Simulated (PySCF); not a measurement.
Heteroatom series: fused [3,2-b] biheterole. Isolated molecules, 0 K electronic values unless said otherwise. Strings in code marks are SMILES.

All values below come from PBE-D3(BJ)/def2-TZVP // PBE-D3(BJ)/def2-SVP in PySCF. Delta-SCF ions had no search for a lower state. 

| species | adiabatic ionisation energy (no zero-point term) (eV) | hole reorganisation energy (four-point) (eV) | vertical ionisation energy (Delta-SCF) (eV) | dipole moment (D) | S1 oscillator strength |
|---|---|---|---|---|---|
| E = O (`c1cc2occc2o1`) | 7.81 | 0.263 | 7.91 | 0.00 | 0.489 |
| E = [Se] (`c1[se]c2c(c1)[se]cc2`) | 7.60 | 0.244 | 7.70 | 0.00 | ? |
| E = N(C) (`Cn1ccc2c1ccn2C`) | – | – | – | ? | 0.000 |
| E = C(C)(C) (`CC1(C)C=CC2=C1C=CC2(C)C`) | ? | 0.285 | 6.94 | 0.00 | ? |
| E = C(F)(F) (`C1C(F)(C2C=CC(F)(F)C=2C=1)F`) | 8.18 | 0.353 | 8.30 | 0.00 | ? |
| E = [Ge](C)(C) (`[CH3][Ge]1([CH3])[CH]=C[C]2=[C]1C=[CH][Ge]2([CH3])[CH3]`) | – | – | 7.15 | ? | 0.211 |

**Question.** Some entries are withheld; supply them.

**Answer.** 
- E = [Se] (`c1[se]c2c(c1)[se]cc2`), S1 oscillator strength: 0.000
- E = N(C) (`Cn1ccc2c1ccn2C`), dipole moment (D): 0.00
- E = C(C)(C) (`CC1(C)C=CC2=C1C=CC2(C)C`), adiabatic ionisation energy (no zero-point term) (eV): 6.81
- E = C(C)(C) (`CC1(C)C=CC2=C1C=CC2(C)C`), S1 oscillator strength: 0.222
- E = C(F)(F) (`C1C(F)(C2C=CC(F)(F)C=2C=1)F`), S1 oscillator strength: 0.130
- E = [Ge](C)(C) (`[CH3][Ge]1([CH3])[CH]=C[C]2=[C]1C=[CH][Ge]2([CH3])[CH3]`), dipole moment (D): 0.00
